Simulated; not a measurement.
Input (B2PLYP/def2-TZVPD):

Input:
```yaml
crystal:
  periodic: [false, false, false]
  atoms:
    - {symbol: Si, position_ang: [0.85940154, -0.21254147, 0.82318077]}
    - {symbol: H, position_ang: [1.90355144, -0.47605547, -0.29003220]}
    - {symbol: Cl, position_ang: [-0.81971605, 0.20303742, -0.66085286]}
basis:
  gaussian:
    orbitals: def2-TZVPD
hamiltonian:
  xc: {name: B2PLYP}
total_charge: -1
magnetization: {spin_polarized: true, initial_magnetization: 1}
correlation: {electrons: outside_noble_gas}
```

End of the output:

```
integrals: 0.06 GiB planned
611 factors; integrals over basis functions are off by at most 2.3e-3 eV
mean field: 0.37 GiB planned
mean field evaluation 1: about -20406.9105 eV, gradient 1.4e1 eV
mean field evaluation 2: about -20406.9460 eV, gradient 1.4e1 eV
mean field evaluation 4: about -20408.3153 eV, gradient 1.1e0 eV
mean field evaluation 8: about -20408.3385 eV, gradient 8.4e-2 eV
mean field evaluation 16: about -20408.3387 eV, gradient 7.3e-4 eV
mean field -20408.33866362 eV, -749.9926126193 hartree, gradient 5.1e-6 eV, S^2 0.762826; 0 other end points of the search recorded, 0 dependent functions left out
10 core orbitals not correlated
reference -20408.33879465 eV, -749.9926174346 hartree; 7, 6 occupied and 81, 82 virtual orbitals, 611 factors
second order -9.93578163 eV of doubles, -0.00000000 eV of singles
Total energy: -20411.02145569 eV, -750.0912034094 hartree
```
